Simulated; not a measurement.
Reactions of GaH4NO2, SMILES `[NH2][Ga]([OH])[OH]`.

Isolated molecules relaxed with PBE0-D4/def2-TZVP; ΔE leaves out vibrations. CBS: MP2 limit from def2 TZ/QZ plus the TZ coupled-cluster correction, frozen cores. This one scheme is used for every species, atoms too. No spin–orbit coupling; open shells (•) take unrestricted orbitals. Spin–orbit coupling would lower the free atoms: a little for O; clearly for Ga. For Ga outer-core shells are correlated without core-valence functions, so the limit isn't a true one: a few kJ/mol of doubt a bond, and 10 to 20 or more in all where bonds break to atoms. Scalar relativity is left out up to krypton. One conformer a species, not always the lowest.

| reaction | CCSD/CBS(def2) (kJ/mol) |
| --- | --- |
| `[NH2][Ga]([OH])[OH]` + NH₃ → `[NH2][Ga]([NH2])[OH]` + H₂O | 20 |
| `[NH2][Ga]([OH])[OH]` → Ga• + 4 H• + N• + 2 O• | 2724 |
| `[NH2][Ga]([OH])[OH]` + `N[SiH2][SiH](O)F` → `[NH2][Ga]([NH2])[OH]` + `O[SiH2][SiH](O)F` | -22 |
| `[NH2][Ga]([OH])[OH]` + H–F → `[OH][Ga]([OH])[F]` + NH₃ | -39 |
| `[NH2][Ga]([OH])[OH]` + `O[SiH]1CN1` → `[OH][Ga]([OH])[OH]` + `N[SiH]1CN1` | 24 |
| `[NH2][Ga]([OH])[OH]` + HCl → `[OH][Ga]([OH])[Cl]` + NH₃ | -77 |
| `[NH2][Ga]([OH])[OH]` + `CBCF` → `C[BH][Ga]([NH2])[OH]` + `OCF` | 115 |
| `[NH2][Ga]([OH])[OH]` + dimethylamine → `C[N](C)[Ga]([NH2])[OH]` + H₂O | 23 |

(1) Give the CCSD(T)/CBS values in the same order. (Estimate.)

Largest T1 diagnostic: 0.014, for `[OH][Ga]([OH])[F]`.

## Answers

(1) The calculation gave: 20, 2776, -20, -38, 24, -77, 114, 20 kJ/mol.

Wall times of runs on species here (2 to 15 atoms): PBE0-D4/def2-TZVP relaxation (18 runs), 0.65 s to 2.6 min each on 2 to 4 threads, plus one NVIDIA H100 GPU for 2 of the runs; PBE0-D4/def2-TZVP vibrational analysis (16 runs), 0.8 s to 1.8 min each on 2 to 4 threads, plus one NVIDIA H100 GPU for one of the runs. They ran on various AMD EPYC, Arm Neoverse and Intel Xeon processors (where recorded). Some hosts and some GPUs were shared, and the program was a development build.
